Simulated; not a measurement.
A CCSD(T) single point on C$_{2}$H$_{7}$BTe.

```yaml
crystal:
  periodic: [false, false, false]
  atoms:
    - {symbol: B, position_ang: [-0.317352, 1.590452, 0.223030]}
    - {symbol: C, position_ang: [0.461617, 0.977555, -0.960927]}
    - {symbol: Te, position_ang: [1.230361, -0.192032, 0.716270]}
    - {symbol: C, position_ang: [-0.159939, -1.792078, 0.476948]}
    - {symbol: H, position_ang: [-1.399140, 1.163334, 0.514108]}
    - {symbol: H, position_ang: [0.104515, 2.577791, 0.754978]}
    - {symbol: H, position_ang: [1.306350, 1.496184, -1.406523]}
    - {symbol: H, position_ang: [0.006055, 0.267644, -1.647242]}
    - {symbol: H, position_ang: [-0.135653, -2.394832, 1.383468]}
    - {symbol: H, position_ang: [0.116263, -2.396715, -0.383762]}
    - {symbol: H, position_ang: [-1.147675, -1.354100, 0.350253]}
basis:
  gaussian: {orbitals: def2-TZVPP}
correlation: {method: ccsd_t}
```

```sh
$ dft run in.yaml --threads 4 --pin off --events-out ev --progress --plain --max-ram 10444MiB
```

The program prints (abridged):

```
Functional definition: HF
1565 factors; integrals over basis functions are off by at most 9.6e-4 eV
mean field evaluation 1: about -10105.7005 eV, gradient 3.3e1 eV
mean field evaluation 2: about -10105.9226 eV, gradient 3.3e1 eV
mean field evaluation 4: about -10109.2759 eV, gradient 4.6e0 eV
mean field evaluation 8: about -10109.3493 eV, gradient 3.2e-1 eV
mean field evaluation 16: about -10109.3500 eV, gradient 1.3e-6 eV
mean field -10109.35003117 eV, -371.5117612821 hartree, gradient 1.3e-6 eV, S^2 0.000000; 0 other end points of the search recorded, 0 dependent functions left out
7 core orbitals not correlated: weight in the atoms' cores, before any rotation towards them, 1.000 or more for the frozen orbitals, at most 0.000 for the correlated occupied ones
reference -10109.35003117 eV, -371.5117612821 hartree; 17, 17 occupied and 217, 217 virtual orbitals, 1565 factors
second order -25.63610133 eV of doubles, -0.00000000 eV of singles
cycle   1  -25.17049950 eV  change    4.7e-1 eV  update   1.1e-1
cycle   2  -25.82723684 eV  change   -6.6e-1 eV  update   3.1e-2
cycle   3  -25.92942756 eV  change   -1.0e-1 eV  update   1.5e-2
cycle   4  -25.90875466 eV  change    2.1e-2 eV  update   4.1e-3
cycle   5  -25.91011375 eV  change   -1.4e-3 eV  update   2.3e-3
cycle   6  -25.91103984 eV  change   -9.3e-4 eV  update   7.2e-4
cycle   7  -25.91055619 eV  change    4.8e-4 eV  update   2.8e-4
cycle   8  -25.91054205 eV  change    1.4e-5 eV  update   8.6e-5
cycle   9  -25.91060987 eV  change   -6.8e-5 eV  update   3.1e-5
cycle  10  -25.91058103 eV  change    2.9e-5 eV  update   1.3e-5
perturbative correction -0.90700726 eV, -0.0333319020 hartree
Total energy: -10136.16761947 eV, -372.4972894742 hartree
```

Run time 3 min (4 threads of an Arm Neoverse V2 on a shared host); peak host memory 5.2 GiB.

The correlation energy is -26.818 eV, 3.4 % of it from (T); the T1 diagnostic reads 0.0115.
